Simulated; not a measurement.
Values are calculated unless marked as measured or tabulated.
All-electron atom: the radium ion Ra65+ in [Ar] 3d5. Code: a radial shooting solver on a logarithmic mesh with Libxc functionals. Model: scalar-relativistic Kohn-Sham, LDA (Slater exchange, VWN5 correlation), spin-polarised, spherical densities, finite nucleus; open shells are filled with parallel spins first (spin-orbit coupling, left out, can overturn this in heavy ions); Fermi nuclear charge, rms radius 5.7211 fm.

Radial electron density D(r) = 4 pi r^2 rho(r):

r (bohr)  D(r) (e/bohr)  spin D(r)
0.002064          43.80   -0.00221
0.002603          56.79   -0.00282
0.003309          72.34   -0.00351
0.004173          88.51   -0.00415
0.005263          104.1   -0.00460
0.006637          116.8   -0.00449
0.008437          124.1   -0.00270
0.01064           123.6    0.00393
0.01342           117.2     0.0257
0.01692           110.2     0.0941
0.02151           111.1      0.308
0.02713           125.6      0.888
0.03421           148.2       2.34
0.04315           160.9       5.57
0.05485           146.3       12.0
0.06917           113.7       21.8
0.08724           94.05       32.9
0.1109            101.5       39.6
0.1399            104.4       35.6
0.1764            74.56       22.4
0.2224            31.89       9.06
0.2828            6.857       1.97
0.3566           0.7145      0.221
0.4497          0.02913     0.0101
0.5672        0.0003721   0.000151

D(r) has 3 maxima, at r = 0.00936, 0.0435, 0.129 bohr, and minima at 0.0189, 0.0908 bohr, inside which lie 1.88, 11.04 electrons.

Timing: the calculation behind this took 0.14 s on one thread (processor not recorded).
